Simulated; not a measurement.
Reactions of `FCN[SiH2]Cl`.

Gas-phase electronic energies from the program, PBE0-D4/def2-TZVP geometries. CCSD(T)/CBS is the MP2 limit (def2-TZVPP, def2-QZVPP) plus CCSD(T) − MP2 in def2-TZVPP, frozen cores. This one scheme is used for every species. One conformer a species, not always the lowest.

(1) Order these by ΔE at CCSD(T)/CBS, lowest first. (Best estimate.)
A. `FCN[SiH2]Cl` + `CN[SiH2]O` → `CN([SiH2]O)[SiH2]Cl` + `NCF`
B. `FCN[SiH2]Cl` + `NB[SiH2][SiH3]` → `FCN[SiH2][SiH3]` + `NB[SiH2]Cl`
C. `FCN[SiH2]Cl` + `FC(F)F` → `FC(F)(F)[SiH2]Cl` + `NCF`
D. `FCN[SiH2]Cl` + `F[SiH](F)Cl` → `F[Si](F)(Cl)[SiH2]Cl` + `NCF`
E. `FCN[SiH2]Cl` + `O=CC[SiH3]` → `[SiH3]C[SiH2]Cl` + `O=CNCF`
F. `FCN[SiH2]Cl` + `CB(C)O[SiH3]` → `C[SiH2]NCF` + `CB(Cl)O[SiH3]`

Largest T1 diagnostic: 0.014, for `O=CNCF`.

## Answers

(1) A (-3.4 kcal/mol), E (-1.1 kcal/mol), F (+1.4 kcal/mol), B (+5.5 kcal/mol), D (+16.5 kcal/mol), C (+21.7 kcal/mol).

Wall times of runs on species here: CCSD(T)/def2-TZVPP single point (17 runs), 4.3 s to 7.3 min each. They ran on 2 to 4 threads of various AMD EPYC, Arm Neoverse and Intel Xeon processors (where recorded), plus one NVIDIA H100 GPU for one of the runs. Some shared hosts and GPUs; development build.
